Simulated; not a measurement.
Reactions of B2FH5Si, SMILES `BB[SiH2]F`.

Isolated molecules relaxed with PBE0-D4/def2-TZVP; ΔE leaves out vibrations. CCSD(T)/CBS adds triple-zeta CCSD(T) − MP2 to the extrapolated MP2 energy (def2 sets, frozen cores). This one scheme is used for every species. For Ga, Se outer-core shells are correlated without core-valence functions, which leaves a few kJ/mol of doubt a bond. Scalar relativity is left out up to krypton. One conformer a species, not always the lowest.

| reaction | MP2/CBS(def2) (kJ/mol) |
| --- | --- |
| `BB[SiH2]F` + H₂Se → `B[SeH]` + `B[SiH2]F` | -87 |
| `BB[SiH2]F` + `BCBF` → `BCB(B)F` + `B[SiH2]F` | 42 |
| `BB[SiH2]F` + `CC=N` → `BN=CC` + `B[SiH2]F` | -110 |
| `BB[SiH2]F` + `CC(F)F` → `CC(F)(F)[SiH2]F` + `BB` | 24 |
| `BB[SiH2]F` + `B[SiH2]O` → `B[SiH2]O[SiH2]F` + `BB` | -146 |
| `BB[SiH2]F` + `COCOC=O` → `O=CO[SiH2]F` + `BBCOC` | -161 |
| `BB[SiH2]F` + `CO[CH2][GaH][OH]` → `[OH][GaH][SiH2]F` + `BBCOC` | -30 |
| `BB[SiH2]F` + `CC1C=N1` → `BC1(C)C=N1` + `B[SiH2]F` | -10 |
| `BB[SiH2]F` + `BC[SiH2]CF` → `BCB[SiH2]F` + `B[SiH2]CF` | 35 |
| `BB[SiH2]F` + `O[SiH](O)F` → `O[SiH](F)O[SiH2]F` + `BB` | -140 |

(1) Give the CCSD(T)/CBS values in the same order. (Best estimate.)

Largest T1 diagnostic: 0.015, for `BN=CC`.

Answers

(1) Computed: -79, 42, -103, 28, -139, -150, -30, -3, 33, -134 kJ/mol.

Wall-clock times of runs on species here (3 to 13 atoms): PBE0-D4/def2-TZVP relaxation (25 runs), 2.6 to 91 s each; PBE0-D4/def2-TZVP vibrational analysis (21 runs), 4.5 s to 3.6 min each. They ran on 2 to 4 threads of various AMD EPYC, Arm Neoverse and Intel Xeon processors (where recorded). Some hosts were shared with other jobs. The program was a development build.
